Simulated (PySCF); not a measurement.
C4H5BrO.
Atom-mapped SMILES: `[CH3:1]/[CH:2]=[CH:3]/[C:4](=[O:5])[Br:6]` (hydrogens: H7, H8, H9 on C1; H10 on C2; H11 on C3)

Torsions of this conformer, `[CH3:1]/[CH:2]=[CH:3]/[C:4](=[O:5])[Br:6]`: C2–C3–C4–O5 0°.

The closed-shell ground state was solved at several levels (PySCF, density fitting, gas phase). One conformer (not necessarily the lowest) at the GFN2-xTB geometry, without solvent, vibrations or thermal averaging. Relativistic effects, spin–orbit coupling among them, are left out although an element past zinc is present.

```tsv
level	basis functions	HOMO (eV)	LUMO (eV)	gap (eV)	dipole (D)
B3LYP/def2-SVPD	184	-7.78	-2.52	5.26	4.49
B3LYP/pcJ-1 (pcSseg-1 on Br)	226	-7.68	-2.39	5.29	4.40
```

**Question.** What might PBE0/pcSseg-1 (151 basis functions) give for the same quantities?

**Answer.** HOMO -7.99 eV, LUMO -2.23 eV, gap 5.76 eV, dipole 4.49 D.

**Question.** Over all these levels, which gives the widest orbital gap and which the narrowest?

**Answer.** PBE0/pcSseg-1 (global hybrid, 25 % exact exchange) has the widest, 5.76 eV, and B3LYP/def2-SVPD (global hybrid, 20 % exact exchange) the narrowest, 5.26 eV. Functional and basis both differ between the two, so the spread mixes both effects.

**Question.** How far do the dipole and the HOMO energy spread over the levels?

**Answer.** The dipole runs from 4.40 to 4.49 D (mean 4.46 D) and the HOMO from -7.99 to -7.68 eV.

Time and hardware: 3 timed runs behind this (inputs of 11 atoms) took 23 to 64 s of wall time each, on one thread of Arm Neoverse N1 or Intel Xeon 6975P-C. Among them: TDDFT B3LYP/def2-SVPD, 23 s; PBE0/pcSseg-1 NMR shielding, 29 s. The times give a sense of scale, and aren't a controlled comparison. The hosts were shared with other jobs.
